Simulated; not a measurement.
The gradient vanishes at this geometry of TiF4 (point group D4h).

```xyz
5

Ti     0.0000     0.0000     0.0000
F      1.7983     0.0000     0.0000
F      0.0000     1.7983     0.0000
F     -1.7983     0.0000     0.0000
F      0.0000    -1.7983     0.0000
```
Charge 0, spin multiplicity 1.

Problem. Minimum or saddle, according to PBE/def2-TZVP, restricted as run?

Solution. First-order saddle, 201i cm⁻¹. Harmonic wavenumbers (cm⁻¹): 201i, 21, 235, 235, 313, 576 (the lowest ones). The lowest imaginary mode moves mainly F2, F3, F4, F5. Stepping along it and relaxing lowers the energy by 54.5 kcal/mol: the bonds are kept, in a shape that is tetrahedral (that point against this one: sorted bond angles differing by up to 71°), and the point group is then Td (minimum).
